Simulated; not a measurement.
A set of 12 reactions (redistribution), with CCSD(T)/CBS values in kJ/mol:

| reaction | ΔE |
| --- | --- |
| `[OH][SbH][CH2][SiH3]` + `OC1C[SiH2]1` → `[OH][SbH][OH]` + `[SiH3]CC1C[SiH2]1` | -84.3 |
| `CO[Si]F` + `[NH2][Ge]([NH2])([F])[F]` → `CO[Si]N` + `[NH2][Ge]([F])([F])[F]` | 50.0 |
| `C[O][W]([OH])([OH])([O]C)([O]C)[O]C` + `N[Si@H](F)O[Si@@H](N)O` → `C[O][W]([OH])([F])([O]C)([O]C)[O]C` + `N[Si@H](O)O[Si@@H](N)O` | -8.5 |
| `[F][AlH][S][SiH3]` + `CO[SiH2]C[SiH3]` → `[SiH3][CH2][AlH][S][SiH3]` + `CO[SiH2]F` | 25.5 |
| `C[S][InH2]` + `C[CH](C)[GeH]` → `C[CH](C)[InH2]` + `C[S][GeH]` | -11.3 |
| `OC(F)[SiH2][SiH3]` + `CBOC=O` → `O=CO[SiH2][SiH3]` + `CBC(O)F` | 18.1 |
| `CO[Si]F` + `COB(O)F` → `CO[Si]O` + `COB(F)F` | 26.5 |
| `[F][AlH][S][SiH3]` + `CC1[SiH2]S1` → `[SiH3]C1[SiH2]S1` + `C[S][AlH][F]` | 73.9 |
| `C#C[SiH2]CCl` + `BBr` → `ClC[SiH2]Br` + `BC#C` | -22.0 |
| `F[SiH]1[AlH][SiH2]1` + `[SiH3]CC([SiH3])Cl` → `[SiH3]C[SiH]1[AlH][SiH2]1` + `FC([SiH3])Cl` | 175.8 |
| `F[SiH]1[CH2][GaH]1` + `[F][Zr]([F])([Br])[Br]` → `Br[SiH]1[CH2][GaH]1` + `[F][Zr]([F])([F])[Br]` | 18.7 |
| `F[SiH2][TeH]` + `OCC1=CB1` → `OC[SiH2][TeH]` + `FC1=CB1` | 217.9 |

Computed with an electronic-structure code on PBE0-D4/def2-TZVP structures; ΔE is electronic, products minus reactants. CCSD(T)/CBS is the MP2 limit (def2-TZVPP, def2-QZVPP) plus CCSD(T) − MP2 in def2-TZVPP, frozen cores. This one scheme is used for every species. Functionals use def2-TZVPP. B3LYP here is the variant with VWN-RPA as its local correlation; programs differ in this. def2 core potentials past Kr. For Br, Ga, Ge, In, Sb, Te, W, Zr outer-core shells are correlated without core-valence functions, which leaves a few kJ/mol of doubt a bond. Scalar relativity is left out up to krypton. Each species was taken in one conformer, which may not be the lowest. Close contacts that the SMILES don't draw, and that count in the energies: H···Al 1.93 Å in `F[SiH]1[AlH][SiH2]1`.

(1) Give the mean, mean absolute and largest difference (level minus CCSD(T)/CBS, kJ/mol) for: PBE-D4, r2SCAN-D4, PBE0-D4, B3LYP-D4, ωB97M-V, B2PLYP, PBE, PBE0, B3LYP, HF/def2-TZVPP, CCSD/def2-TZVPP, HF/def2-QZVPP, HF/CBS(def2), MP2/CBS(def2). (Best estimate.)

The largest T1 diagnostic in the set is 0.020, for `C[O][W]([OH])([OH])([O]C)([O]C)[O]C` (customary mark 0.02).

CCSD(T)/CBS is a level of theory with its own doubt, and the functionals carry their triple-zeta basis error, so these figures describe this set and don't rank the functionals.

Answers

(1) Computed: 
| level | mean | mean absolute | largest |
| --- | --- | --- | --- |
| PBE-D4 | -6.3 | 7.5 | -25.9 |
| r2SCAN-D4 | -4.3 | 4.9 | -10.1 |
| PBE0-D4 | -4.1 | 6.1 | -15.5 |
| B3LYP-D4 | -3.5 | 4.1 | -11.9 |
| ωB97M-V | -2.1 | 3.4 | -7.2 |
| B2PLYP | -1.6 | 2.2 | -7.8 |
| PBE | -6.0 | 8.2 | -24.2 |
| PBE0 | -3.7 | 6.6 | -15.7 |
| B3LYP | -2.9 | 4.6 | -15.5 |
| HF/def2-TZVPP | -0.4 | 7.4 | -22.7 |
| CCSD/def2-TZVPP | 0.1 | 2.6 | -8.0 |
| HF/def2-QZVPP | -0.3 | 7.0 | -20.0 |
| HF/CBS(def2) | -0.3 | 7.0 | -19.6 |
| MP2/CBS(def2) | 1.1 | 3.1 | 10.7 |

Wall-clock times of runs on species here (4 to 25 atoms): PBE-D4/def2-TZVPP single point (46 runs), 0.7 to 13 s each on 2 to 11 threads, plus one NVIDIA H100 GPU for 6 of the runs; B3LYP-D4/def2-TZVPP single point (46 runs), 0.85 to 18 s each on 2 to 11 threads, plus one NVIDIA H100 GPU for 6 of the runs; B97M-V/def2-TZVPP single point (36 runs), 1.6 to 21 s each on 2 to 11 threads, plus one NVIDIA H100 GPU for 2 of the runs; MP2/def2-QZVPP single point (44 runs), 3.1 s to 19 min each on 2 to 11 threads, plus one NVIDIA H100 GPU for 7 of the runs; PBE0-D4/def2-TZVP relaxation (46 runs), 4.6 s to 5.6 min each on 2 to 11 threads, plus one NVIDIA H100 GPU for 6 of the runs; PBE0-D4/def2-TZVP vibrational analysis (33 runs), 18 s to 10 min each on 2 to 4 threads. They ran on various AMD EPYC, Arm Neoverse and Intel Xeon processors (where recorded). Some hosts and some GPUs were shared, so the times are rough. The program was a development build.
